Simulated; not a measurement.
Species: Ra+. Configuration: [Hg] 6p5 7s1 6d1 (not the ground configuration). Method: Dirac Kohn-Sham, PBE, spin-unpolarised, spherical densities, point nucleus; open shells fill j = l - 1/2 first; computed with a radial shooting solver on a logarithmic mesh with Libxc functionals.

Normalised radial functions P(r) = r R(r) (large component), r in bohr:

```
   r/bohr * 6s1/2, o 6p1/2, + 6d5/2 (the largest magnitude, 0.918, reaches the edge; | marks zero, & curves that meet)
 0.000919                             & *
 0.001266                             & *
 0.001743                             & *
 0.002381                             +o *
 0.003279                             +o *
 0.004515                             +o *
 0.006218                             +o *
 0.008563                             + o*
  0.01179                             + *o
  0.01624                             &   o
  0.02236                           * +   o
  0.03055                         *   |+  o
  0.04208                        *    | +o
  0.05794                           * o +
   0.0798                         o   |  &
   0.1099                       o     |  +   *
   0.1513                           o |+  *
   0.2084                       *  +  |     o
    0.287                   *    +    |       o
   0.3921                          +  o*
     0.54                 o           |  +          *
   0.7436                   o         |       +*
    1.024                *            |    + o
     1.41  *                      +   |                      o
    1.942      *         +            |                       o
    2.674            +      *         |             o
    3.683              +           *  |    o
    5.032                   +         *o
    6.929                         +   &
    9.542                            +&
    13.14                             &
```

6s1/2: eigenvalue -42.606 eV, 5 radial nodes at r = 0.0166, 0.0679, 0.174, 0.387, 0.858 bohr, <r> = 1.66 bohr, 90 % of the charge inside 2.37 bohr. 6p1/2: eigenvalue -28.325 eV, 4 radial nodes at r = 0.0564, 0.166, 0.390, 0.908 bohr, <r> = 1.89 bohr, 90 % of the charge inside 2.72 bohr. 6d5/2 (empty): eigenvalue -6.921 eV, 3 radial nodes at r = 0.167, 0.455, 1.23 bohr, <r> = 3.42 bohr, 90 % of the charge inside 5.19 bohr.

The calculation behind this took 0.22 s (wall time) on one thread (processor not recorded).
